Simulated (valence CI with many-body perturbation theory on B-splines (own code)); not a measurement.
# Fr53+: fill in the table

Level of theory: relativistic CI+MBPT: six valence electrons over a frozen Dirac-Fock core [Ar] 3d10, a basis of 9 s, 9 p, 8 d, 6 f, 3 g, 1 h functions for each j, with the one-electron correlation potential Σ1, the two-electron term Σ2, the three-electron term Σ3, Breit, model QED; selected CI, second order for the rest, scaled by the run's own slope (own B-spline code, finite nucleus).

No measured spectrum was set against this ion. As an estimate, large intervals hold to a few tenths of a per cent, small ones and those within an open d or f shell to about a per cent. Among the levels kept, up to 620 cm⁻¹ of a level comes from second order outside the variational space, and about a tenth of that is noise between levels of different J, which matters for small intervals.

```
                             Level  E (× 10³ cm⁻¹)
        (4s^2 4p1/2^2 4p3/2^2) J=2            0.00
        (4s^2 4p1/2^2 4p3/2^2) J=0           90.78
    (4s^2 4p1/2^2 4p3/2 4d3/2) J=2          1619.5
    (4s^2 4p1/2^2 4p3/2 4d3/2) J=0          1650.0
    (4s^2 4p1/2^2 4p3/2 4d3/2) J=1               ?
    (4s^2 4p1/2^2 4p3/2 4d3/2) J=3          1661.0
          (4s^2 4p1/2 4p3/2^3) J=1          1800.4
          (4s^2 4p1/2 4p3/2^3) J=2          1844.7
    (4s^2 4p1/2^2 4p3/2 4d5/2) J=4               ?
    (4s^2 4p1/2^2 4p3/2 4d5/2) J=2          2052.6
    (4s^2 4p1/2^2 4p3/2 4d5/2) J=3               ?
    (4s^2 4p1/2^2 4p3/2 4d5/2) J=1               ?
          (4s 4p1/2^2 4p3/2^3) J=2          2922.6
          (4s 4p1/2^2 4p3/2^3) J=1          3049.4
        (4s^2 4p1/2^2 4d3/2^2) J=2          3270.5
        (4s^2 4p1/2^2 4d3/2^2) J=0          3364.1
(4s^2 4p1/2 4p3/2^2 4d3/2) J=2 [a]          3373.6
(4s^2 4p1/2 4p3/2^2 4d3/2) J=1 [a]          3374.2
    (4s^2 4p1/2 4p3/2^2 4d3/2) J=0               ?
(4s^2 4p1/2 4p3/2^2 4d3/2) J=3 [a]               ?
```

Levels are named by their leading jj configuration (3d3/2^4 stands for four electrons in 3d with j = 3/2), which in mixed levels can hold well under half, so a name can repeat and another be missing. Letters in brackets count levels of one name in rising energy.

Problem. The levels stand in rising order. What does the calculation give for the missing energies?

Solution. (4s^2 4p1/2^2 4p3/2 4d3/2) J=1 1656.5; (4s^2 4p1/2^2 4p3/2 4d5/2) J=4 2015.2; (4s^2 4p1/2^2 4p3/2 4d5/2) J=3 2159.3; (4s^2 4p1/2^2 4p3/2 4d5/2) J=1 2199.4; (4s^2 4p1/2 4p3/2^2 4d3/2) J=0 3380.2; (4s^2 4p1/2 4p3/2^2 4d3/2) J=3 [a] 3413.2.

Cost: the calculation behind this needed 14 min of wall time on one thread of Intel Xeon at 2.3 GHz. The host was shared with other jobs.
